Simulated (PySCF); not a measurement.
NICS in one family of compounds.

Definitions: NICS(0) = −σiso at the ring centroid; NICS(1) = −σiso and NICS(1)zz = −σzz at ±1 Å along the ring normal z. Level: GIAO PBE0/pcSseg-1 (PySCF, non-relativistic, gas phase) on the GFN2-xTB geometries, one conformer each. Atom numbers follow the mapped SMILES.

Question: Order these rings by mean NICS(1)zz, lowest (most negative) first (ppm).
A. ring C3–C4–C5–P6–C7 in `[CH3:1][CH2:2][c:3]1[cH:4][cH:5][p-:6][cH:7]1` (charge -1)
B. ring C3–C4–C5–P6–C7 in `[CH3:1][CH2:2][c:3]1[cH:4][cH:5][p-:6][c:7]1[CH3:8]` (charge -1)
C. ring C3–C4–P5–C6–C7 in `[CH2:1]=[CH:2][c:3]1[cH:4][p-:5][cH:6][c:7]1[CH2:8][CH3:9]` (charge -1)

Answer: A (-30.0), B (-27.7), C (-25.2).

```
         SMILES                                               ring  NICS(0)  NICS(1)  NICS(1)zz  HOMA  rms pucker (Å)  ring atoms with four or more neighbours
   CCc1cc[p-]c1  5-membered ring with P; formal bonds all aromatic    -12.8    -11.4      -30.0  0.88            0.00                                        0
  CCc1cc[p-]c1C  5-membered ring with P; formal bonds all aromatic    -12.1    -10.8      -27.7  0.84            0.00                                        0
C=Cc1c[p-]cc1CC  5-membered ring with P; formal bonds all aromatic    -10.4    -10.2      -25.2  0.83            0.00                                        0
```

NICS(0) gives the same order. The isotropic NICS(1) gives the same order. HOMA uses Krygowski's 1993 parameters. NICS(1) and NICS(1)zz are means over the two faces.

Timing: 3 timed runs behind this (PBE0/pcSseg-1 NMR shielding; inputs of 15 to 19 atoms) needed 49 to 90 s of wall time each, on one thread of Intel Xeon Platinum 8488C (where recorded). Some hosts were shared with other jobs, which can slow a run.
